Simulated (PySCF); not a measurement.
PySCF job for C₃HBrClF, SMILES FC=C=C(Cl)Br, r2SCAN/def2-TZVP. Geometry optimised at B3LYP-D3(BJ)/def2-SVP. The structure was generated by enumeration, and PubChem lists no compound with its InChIKey, so it may never have been made.

```python
import numpy as np
from pyscf import gto, scf, dft, lo
from pyscf.data import radii
from pyscf.prop.polarizability import rks as pol

mol = gto.M(
    atom='''
    F    -3.38100063   -0.67150707    0.43611327
    C    -2.56005158    0.10974981   -0.27233221
    C    -1.26109463   -0.05868072   -0.31464830
    C     0.03636817   -0.17299940   -0.38249669
    Cl    0.84989513   -1.13893359   -1.57815314
    Br    1.19377269    0.72100754    0.84377058
    H    -3.09258737    0.90175237   -0.81152340
    ''',
    basis='def2-TZVP',
    charge=0,
    spin=0,
    max_memory=1600,
    verbose=4,
)
mf = dft.RKS(mol, xc='r2scan').density_fit(auxbasis='def2-universal-jkfit')
mf.grids.level = 4
mf.conv_tol = 1e-10
mf.max_cycle = 100
mf.kernel()
mf.analyze()

dm = mf.make_rdm1()
dma, dmb = (dm[0], dm[1]) if dm.ndim == 3 else (dm / 2, dm / 2)
S, Zs, sl = mol.intor('int1e_ovlp'), mol.atom_charges(), mol.aoslice_by_atom()[:, 2:]
def atom_sum(d, blocks=sl):
    return np.array([d[p0:p1].sum() for p0, p1 in blocks])
pop = {'Mulliken': (atom_sum(np.diag(dma @ S)), atom_sum(np.diag(dmb @ S)))}
for name, c in (('lowdin', lo.orth_ao(mol, 'lowdin', pre_orth_ao=None)), ('meta_lowdin', lo.orth_ao(mol, 'meta_lowdin'))):
    c = S @ c
    pop[name] = (atom_sum(np.diag(c.T @ dma @ c)), atom_sum(np.diag(c.T @ dmb @ c)))
orbo = mf.mo_coeff[:, mf.mo_occ > 0]
c = S @ lo.vec_lowdin(lo.iao.iao(mol, orbo), S)
ref = lo.iao.reference_mol(mol).aoslice_by_atom()[:, 2:]
pop['IAO'] = (atom_sum(np.diag(c.T @ dma @ c), ref), atom_sum(np.diag(c.T @ dmb @ c), ref))
for name, (a, b) in pop.items():
    print(name, 'charges', (Zs - a - b).round(4), 'spin', (a - b).round(4))
PS, RS = (dma + dmb) @ S, (dma - dmb) @ S
mayer = np.array([[(PS[a:b, c:d] * PS[c:d, a:b].T + RS[a:b, c:d] * RS[c:d, a:b].T).sum() for c, d in sl] for a, b in sl])
c = S @ lo.orth_ao(mol, 'lowdin', pre_orth_ao=None)
wa, wb = c.T @ dma @ c, c.T @ dmb @ c
wiberg = np.array([[2 * (wa[a:b, e:f]**2 + wb[a:b, e:f]**2).sum() for e, f in sl] for a, b in sl])
for i in range(mol.natm):
    for j in range(i):
        if max(mayer[i, j], wiberg[i, j]) > 0.1:
            print(f'bond order {mol.atom_symbol(j)}{j + 1}-{mol.atom_symbol(i)}{i + 1}: Mayer {mayer[i, j]:.3f}, Wiberg (Lowdin) {wiberg[i, j]:.3f}')
# multipoles about the centre of nuclear charge
Zn = np.array([gto.charge(mol.atom_pure_symbol(i)) for i in range(mol.natm)])
O = Zn @ mol.atom_coords() / Zn.sum()
R = mol.atom_coords() - O
with mol.with_common_orig(O):
    r, rr = mol.intor('int1e_r'), mol.intor('int1e_rr').reshape(3, 3, mol.nao, mol.nao)
dip = (Zs @ R - np.einsum('xij,ij->x', r, dma + dmb)) * 2.541746473
q2 = np.einsum('a,ax,ay->xy', Zs, R, R) - np.einsum('xyij,ij->xy', rr, dma + dmb)
quad = (1.5 * q2 - 0.5 * np.trace(q2) * np.eye(3)) * 1.3450342
print('dipole / D', dip.round(4), 'traceless quadrupole (Buckingham) / D A', quad.round(4))
# charges fitted to the electrostatic potential on shells of 1.4 to 2.0 van der Waals radii
rv = radii.VDW[Zn]
leb = dft.LebedevGrid.MakeAngularGrid(50)[:, :3]
pts = np.vstack([p for s in (1.4, 1.6, 1.8, 2.0) for i in range(mol.natm) for p in [mol.atom_coord(i) + s * rv[i] * leb]
                 for p in [p[(np.linalg.norm(p[:, None] - mol.atom_coords(), axis=2) >= s * rv - 1e-6).all(1)]]])
A = 1 / np.linalg.norm(pts[:, None] - mol.atom_coords(), axis=2)
V = A @ Zs - np.hstack([np.einsum('gij,ij->g', mol.intor('int1e_grids', grids=p), dma + dmb) for p in np.array_split(pts, 40)])
n = mol.natm
esp = np.linalg.solve(np.block([[A.T @ A, np.ones((n, 1))], [np.ones((1, n)), np.zeros((1, 1))]]), np.r_[A.T @ V, mol.charge])[:n]
print('ESP charges', esp.round(4))
p = pol.Polarizability(mf)
p.max_cycle_cphf = 60
try:
    alpha = p.polarizability()
except RuntimeError as err:
    print('polarisability failed:', err)
```

It prints:

```
[...]
MO #148 energy= 2.72321570881583   occ= 0
MO #149 energy= 2.80259649895036   occ= 0
MO #150 energy= 2.81543331788302   occ= 0
MO #151 energy= 2.85501161725424   occ= 0
MO #152 energy= 2.89762431141089   occ= 0
MO #153 energy= 2.90566626352394   occ= 0
MO #154 energy= 2.96076037627984   occ= 0
MO #155 energy= 2.98372115331661   occ= 0
MO #156 energy= 3.01157664836502   occ= 0
MO #157 energy= 3.01516354929933   occ= 0
MO #158 energy= 3.07320171569008   occ= 0
MO #159 energy= 3.10766243686548   occ= 0
MO #160 energy= 3.11705928307478   occ= 0
MO #161 energy= 3.15148222633856   occ= 0
MO #162 energy= 3.21469856469836   occ= 0
MO #163 energy= 3.22235135817936   occ= 0
MO #164 energy= 3.29264306092633   occ= 0
MO #165 energy= 3.3066322945611    occ= 0
MO #166 energy= 3.33456451508895   occ= 0
MO #167 energy= 3.38366072972405   occ= 0
MO #168 energy= 3.4150691418013    occ= 0
MO #169 energy= 3.45901170097014   occ= 0
MO #170 energy= 3.49633416994503   occ= 0
MO #171 energy= 3.55151284867852   occ= 0
MO #172 energy= 3.63268616412288   occ= 0
MO #173 energy= 3.72283087798586   occ= 0
MO #174 energy= 3.74518803337582   occ= 0
MO #175 energy= 3.77433670688899   occ= 0
MO #176 energy= 3.85705625740936   occ= 0
MO #177 energy= 3.86649662392272   occ= 0
MO #178 energy= 3.98499194834815   occ= 0
MO #179 energy= 4.04764363486481   occ= 0
MO #180 energy= 4.09611754109438   occ= 0
MO #181 energy= 4.11563793193888   occ= 0
MO #182 energy= 4.12010297865856   occ= 0
MO #183 energy= 4.23713248669471   occ= 0
MO #184 energy= 4.29635535474678   occ= 0
MO #185 energy= 4.34759987389368   occ= 0
MO #186 energy= 4.4730667057398    occ= 0
MO #187 energy= 4.54066445247639   occ= 0
MO #188 energy= 4.58932898490265   occ= 0
MO #189 energy= 4.66029511312792   occ= 0
MO #190 energy= 4.96532219139387   occ= 0
MO #191 energy= 5.05007343076608   occ= 0
MO #192 energy= 5.06823217334517   occ= 0
MO #193 energy= 5.23934361690438   occ= 0
MO #194 energy= 5.37046289221964   occ= 0
MO #195 energy= 6.939727975518     occ= 0
MO #196 energy= 6.94672410830985   occ= 0
MO #197 energy= 7.05917860440536   occ= 0
MO #198 energy= 7.0991449880031    occ= 0
MO #199 energy= 7.32266176829017   occ= 0
MO #200 energy= 7.46148827820453   occ= 0
MO #201 energy= 7.5645954219865    occ= 0
MO #202 energy= 7.6076963070716    occ= 0
MO #203 energy= 8.37828701686536   occ= 0
MO #204 energy= 8.47207903229909   occ= 0
MO #205 energy= 8.82781854894978   occ= 0
MO #206 energy= 8.94282272592056   occ= 0
MO #207 energy= 9.06627593855367   occ= 0
MO #208 energy= 10.7445399692748   occ= 0
MO #209 energy= 10.798578911071    occ= 0
MO #210 energy= 11.3122706295083   occ= 0
MO #211 energy= 22.3054422586364   occ= 0
MO #212 energy= 22.6418398055727   occ= 0
MO #213 energy= 23.4310227797326   occ= 0
MO #214 energy= 25.59688531235     occ= 0
MO #215 energy= 57.1360726325919   occ= 0
 ** Mulliken pop on meta-lowdin orthogonal AOs  **
 ** Mulliken pop  **
pop of  0 F 1s            1.99996
pop of  0 F 2s            1.83322
pop of  0 F 3s            0.00429
pop of  0 F 4s            0.00061
pop of  0 F 5s            0.00002
pop of  0 F 2px           1.79128
pop of  0 F 2py           1.79055
pop of  0 F 2pz           1.79798
pop of  0 F 3px           0.00310
pop of  0 F 3py           0.00252
pop of  0 F 3pz           0.00207
pop of  0 F 4px           0.00022
pop of  0 F 4py           0.00028
pop of  0 F 4pz           0.00029
pop of  0 F 3dxy          0.00206
pop of  0 F 3dyz          0.00156
pop of  0 F 3dz^2         0.00093
pop of  0 F 3dxz          0.00178
pop of  0 F 3dx2-y2       0.00091
pop of  0 F 4dxy          0.00023
pop of  0 F 4dyz          0.00019
pop of  0 F 4dz^2         0.00008
pop of  0 F 4dxz          0.00020
pop of  0 F 4dx2-y2       0.00010
pop of  0 F 4f-3          0.00005
pop of  0 F 4f-2          0.00012
pop of  0 F 4f-1          0.00003
pop of  0 F 4f+0          0.00004
pop of  0 F 4f+1          0.00004
pop of  0 F 4f+2          0.00003
pop of  0 F 4f+3          0.00005
pop of  1 C 1s            1.99991
pop of  1 C 2s            0.95041
pop of  1 C 3s            0.00741
pop of  1 C 4s            0.00105
pop of  1 C 5s            0.00020
pop of  1 C 2px           0.95315
pop of  1 C 2py           0.93816
pop of  1 C 2pz           0.93223
pop of  1 C 3px           0.01059
pop of  1 C 3py           0.00617
pop of  1 C 3pz           0.00444
pop of  1 C 4px           0.00169
pop of  1 C 4py           0.00047
pop of  1 C 4pz           0.00030
pop of  1 C 3dxy          0.00223
pop of  1 C 3dyz          0.00189
pop of  1 C 3dz^2         0.00262
pop of  1 C 3dxz          0.00186
pop of  1 C 3dx2-y2       0.00373
pop of  1 C 4dxy          0.00035
pop of  1 C 4dyz          0.00006
pop of  1 C 4dz^2         0.00007
pop of  1 C 4dxz          0.00027
pop of  1 C 4dx2-y2       0.00014
pop of  1 C 4f-3          0.00037
pop of  1 C 4f-2          0.00069
pop of  1 C 4f-1          0.00026
pop of  1 C 4f+0          0.00043
pop of  1 C 4f+1          0.00047
pop of  1 C 4f+2          0.00036
pop of  1 C 4f+3          0.00075
pop of  2 C 1s            1.99990
pop of  2 C 2s            0.93996
pop of  2 C 3s            0.00703
pop of  2 C 4s            0.00088
pop of  2 C 5s            0.00025
pop of  2 C 2px           1.06575
pop of  2 C 2py           1.02319
pop of  2 C 2pz           1.03298
pop of  2 C 3px           0.00558
pop of  2 C 3py           0.00423
pop of  2 C 3pz           0.00422
pop of  2 C 4px           0.00142
pop of  2 C 4py           0.00013
pop of  2 C 4pz           0.00013
pop of  2 C 3dxy          0.00054
pop of  2 C 3dyz          0.00023
pop of  2 C 3dz^2         0.00096
pop of  2 C 3dxz          0.00055
pop of  2 C 3dx2-y2       0.00245
pop of  2 C 4dxy          0.00047
pop of  2 C 4dyz          0.00005
pop of  2 C 4dz^2         0.00010
pop of  2 C 4dxz          0.00044
pop of  2 C 4dx2-y2       0.00017
pop of  2 C 4f-3          0.00100
pop of  2 C 4f-2          0.00009
pop of  2 C 4f-1          0.00007
pop of  2 C 4f+0          0.00039
pop of  2 C 4f+1          0.00129
pop of  2 C 4f+2          0.00061
pop of  2 C 4f+3          0.00210
pop of  3 C 1s            1.99992
pop of  3 C 2s            1.01742
pop of  3 C 3s            0.00530
pop of  3 C 4s            0.00206
pop of  3 C 5s            0.00018
pop of  3 C 2px           1.01201
pop of  3 C 2py           1.00165
pop of  3 C 2pz           0.94896
pop of  3 C 3px           0.00496
pop of  3 C 3py           0.00203
pop of  3 C 3pz           0.00297
pop of  3 C 4px           0.00275
pop of  3 C 4py           0.00098
pop of  3 C 4pz           0.00128
pop of  3 C 3dxy          0.00229
pop of  3 C 3dyz          0.00332
pop of  3 C 3dz^2         0.00290
pop of  3 C 3dxz          0.00253
pop of  3 C 3dx2-y2       0.00332
pop of  3 C 4dxy          0.00024
pop of  3 C 4dyz          0.00015
pop of  3 C 4dz^2         0.00005
pop of  3 C 4dxz          0.00025
pop of  3 C 4dx2-y2       0.00008
pop of  3 C 4f-3          0.00042
pop of  3 C 4f-2          0.00107
pop of  3 C 4f-1          0.00063
pop of  3 C 4f+0          0.00038
pop of  3 C 4f+1          0.00061
pop of  3 C 4f+2          0.00057
pop of  3 C 4f+3          0.00070
pop of  4 Cl 1s           1.99999
pop of  4 Cl 2s           1.99978
pop of  4 Cl 3s           1.87098
pop of  4 Cl 4s           0.00321
pop of  4 Cl 5s           0.00017
pop of  4 Cl 2px          1.99994
pop of  4 Cl 2py          1.99993
pop of  4 Cl 2pz          1.99993
pop of  4 Cl 3px          1.79503
pop of  4 Cl 3py          1.70109
pop of  4 Cl 3pz          1.58768
pop of  4 Cl 4px          0.00337
pop of  4 Cl 4py          0.00308
pop of  4 Cl 4pz          0.00381
pop of  4 Cl 5px          0.00015
pop of  4 Cl 5py          0.00021
pop of  4 Cl 5pz          0.00025
pop of  4 Cl 6px          0.00013
pop of  4 Cl 6py          0.00008
pop of  4 Cl 6pz          0.00009
pop of  4 Cl 3dxy         0.00325
pop of  4 Cl 3dyz         0.00473
pop of  4 Cl 3dz^2        0.00345
pop of  4 Cl 3dxz         0.00415
pop of  4 Cl 3dx2-y2      0.00197
pop of  4 Cl 4dxy         0.00010
pop of  4 Cl 4dyz         0.00011
pop of  4 Cl 4dz^2        0.00018
pop of  4 Cl 4dxz         0.00012
pop of  4 Cl 4dx2-y2      0.00018
pop of  4 Cl 4f-3         0.00008
pop of  4 Cl 4f-2         0.00033
pop of  4 Cl 4f-1         0.00021
pop of  4 Cl 4f+0         0.00014
pop of  4 Cl 4f+1         0.00018
pop of  4 Cl 4f+2         0.00016
pop of  4 Cl 4f+3         0.00010
pop of  5 Br 1s           1.99997
pop of  5 Br 2s           1.99931
pop of  5 Br 3s           1.99796
pop of  5 Br 4s           1.92308
pop of  5 Br 5s           0.00272
pop of  5 Br 6s           0.00169
pop of  5 Br 2px          1.99998
pop of  5 Br 2py          1.99998
pop of  5 Br 2pz          1.99998
pop of  5 Br 3px          1.99977
pop of  5 Br 3py          1.99978
pop of  5 Br 3pz          1.99976
pop of  5 Br 4px          1.66027
pop of  5 Br 4py          1.76092
pop of  5 Br 4pz          1.61176
pop of  5 Br 5px          0.00316
pop of  5 Br 5py          0.00236
pop of  5 Br 5pz          0.00319
pop of  5 Br 6px          0.00023
pop of  5 Br 6py          0.00021
pop of  5 Br 6pz          0.00026
pop of  5 Br 3dxy         1.99988
pop of  5 Br 3dyz         1.99987
pop of  5 Br 3dz^2        1.99987
pop of  5 Br 3dxz         1.99987
pop of  5 Br 3dx2-y2      1.99988
pop of  5 Br 4dxy         0.00267
pop of  5 Br 4dyz         0.00207
pop of  5 Br 4dz^2        0.00189
pop of  5 Br 4dxz         0.00340
pop of  5 Br 4dx2-y2      0.00128
pop of  5 Br 5dxy         0.00007
pop of  5 Br 5dyz         0.00022
pop of  5 Br 5dz^2        0.00023
pop of  5 Br 5dxz         0.00011
pop of  5 Br 5dx2-y2      0.00033
pop of  5 Br 6dxy         0.00002
pop of  5 Br 6dyz         0.00003
pop of  5 Br 6dz^2        0.00002
pop of  5 Br 6dxz         0.00004
pop of  5 Br 6dx2-y2      0.00002
pop of  5 Br 4f-3         0.00014
pop of  5 Br 4f-2         0.00040
pop of  5 Br 4f-1         0.00015
pop of  5 Br 4f+0         0.00016
pop of  5 Br 4f+1         0.00029
pop of  5 Br 4f+2         0.00021
pop of  5 Br 4f+3         0.00013
pop of  6 H 1s            0.84296
pop of  6 H 2s            0.00752
pop of  6 H 3s            0.00330
pop of  6 H 2px           0.00055
pop of  6 H 2py           0.00066
pop of  6 H 2pz           0.00046
 [note: PySCF takes these on meta-Lowdin orbitals]
 ** Mulliken atomic charges  **
charge of    0F =     -0.23478
charge of    1C =      0.17728
charge of    2C =     -0.09716
charge of    3C =     -0.02196
charge of    4Cl =      0.01165
charge of    5Br =      0.02041
charge of    6H =      0.14457
Dipole moment(X, Y, Z, Debye): -0.60714,  0.92597, -0.62182
Mulliken charges [-0.1705  0.0914  0.1286 -0.1266 -0.0459 -0.0165  0.1394] spin [0. 0. 0. 0. 0. 0. 0.]
lowdin charges [ 0.1911 -0.2535 -0.136  -0.7094  0.4176  0.3492  0.1411] spin [0. 0. 0. 0. 0. 0. 0.]
meta_lowdin charges [-0.2348  0.1773 -0.0972 -0.022   0.0117  0.0204  0.1446] spin [0. 0. 0. 0. 0. 0. 0.]
IAO charges [-0.2452  0.1585 -0.0957 -0.0842  0.0337  0.0586  0.1744] spin [0. 0. 0. 0. 0. 0. 0.]
bond order F1-C2: Mayer 1.079, Wiberg (Lowdin) 1.771
bond order F1-C3: Mayer -0.014, Wiberg (Lowdin) 0.182
bond order C2-C3: Mayer 1.795, Wiberg (Lowdin) 2.028
bond order C2-C4: Mayer 0.037, Wiberg (Lowdin) 0.343
bond order C3-C4: Mayer 1.666, Wiberg (Lowdin) 2.057
bond order C3-Cl5: Mayer -0.021, Wiberg (Lowdin) 0.230
bond order C4-Cl5: Mayer 1.191, Wiberg (Lowdin) 1.707
bond order C3-Br6: Mayer -0.053, Wiberg (Lowdin) 0.244
bond order C4-Br6: Mayer 1.186, Wiberg (Lowdin) 1.593
bond order Cl5-Br6: Mayer 0.059, Wiberg (Lowdin) 0.143
bond order C2-H7: Mayer 0.971, Wiberg (Lowdin) 0.853
bond order C3-H7: Mayer -0.034, Wiberg (Lowdin) 0.122
dipole / D [-0.6071  0.926  -0.6218] traceless quadrupole (Buckingham) / D A [[ 1.2714 -4.586   4.2788]
 [-4.586  -0.8287  0.4509]
 [ 4.2788  0.4509 -0.4427]]
ESP charges [-0.0661 -0.1032  0.0773 -0.1211  0.0176  0.0133  0.1822]
Isotropic polarizability 74.0072734825
Polarizability anisotropy 50.6389138892
```

The run converged. The polarizabilities are in bohr³. The printed anisotropy is formed from the diagonal elements of the tensor alone, so it depends on how the molecule is oriented; the off-diagonal elements are not small here (yz is 12.86 bohr³), and the rotation-invariant anisotropy is larger.

Cost: roughly 4 core-minutes.
